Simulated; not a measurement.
C₂H₄BFSe (`C=C([SeH])BF`). Total charge 0; spin multiplicity 1. Geometry: relaxed with PBE0-D4/def2-TZVP. It is one conformer, not always the lowest.

```xyz
9

C     0.067    0.374   -1.427
C     0.094    0.283   -0.092
Se    0.647    1.755    0.979
B    -0.340   -1.053    0.548
F    -0.339   -1.216    1.861
H     0.351    1.265   -1.978
H    -0.253   -0.482   -2.013
H     0.461    1.051    2.252
H    -0.688   -1.977   -0.131
```

Q: What is the dipole moment at B3LYP/def2-TZVPP? (Best estimate.)

A: Computed: 1.18 D, with components (-0.08, -0.08, -1.17) D in this frame, pointing from negative to positive charge.

Q: And with PBE, r2SCAN, ωB97M-V? (An estimate is asked.)

A: The calculation gave: PBE 0.99 D, r2SCAN 1.09 D, ωB97M-V 1.21 D.

Q: Give the Mulliken charges with B3LYP, ωB97M-V, r2SCAN in def2-TZVPP. (Estimate.)

A: The calculation gave: 
```tsv
atom	B3LYP	ωB97M-V	r2SCAN
C1	-0.18	-0.17	-0.13
C2	-0.08	-0.09	-0.10
Se3	-0.01	-0.03	-0.02
B4	0.24	0.19	0.30
F5	-0.24	-0.23	-0.25
H6	0.11	0.11	0.08
H7	0.11	0.11	0.09
H8	0.05	0.07	0.06
H9	-0.01	0.03	-0.04
```

B3LYP here is the variant with VWN-RPA as its local correlation; programs differ in this.

Wall times of runs on this molecule (9 atoms): PBE0-D4/def2-TZVPP single point, 3 s; B97M-V/def2-TZVPP single point, 9 s; wB97M-V/def2-TZVPP single point, 12 s; PBE0-D4/def2-TZVP relaxation, 28 s; PBE0-D4/def2-TZVP vibrational analysis, 2.3 min. They ran on 4 threads of Arm Neoverse V1. The hosts were shared, so the times are rough. The program was a development build.
